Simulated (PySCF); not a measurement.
Finite-field polarisability of In⁺ (indium, charge +1)

[Kr] 4d10 5s2, closed-shell 1S. Computed with PySCF 2.14 in ANO-RCC-VTZP (7s6p4d2f1g, 68 functions), with the spin-free X2C one-electron Hamiltonian (Gaussian nucleus). Frozen: [Kr] 4d10. Energy changes in a uniform field (μhartree):

```json
{"axis": "x", "F (au)": "0.0026", "HF": "-99.707", "MP2": "-95.926", "CCSD": "-93.813", "CCSD(T)": "-93.813"}
{"axis": "x", "F (au)": "0.0052", "HF": "-398.838", "MP2": "-383.723", "CCSD": "-375.277", "CCSD(T)": "-375.277"}
```

Task: Derive α along x at CCSD(T) from the two fields.

Result: With ΔE = −αF²/2 − γF⁴/24, α = −(16 ΔE(F) − ΔE(2F))/(6F²) = 27.75 bohr³.

Task: And the mean polarisability at each level?

Result: HF 29.50, MP2 28.38, CCSD 27.75, CCSD(T) 27.75 bohr³.

The basis has no added diffuse functions, which lowers α.
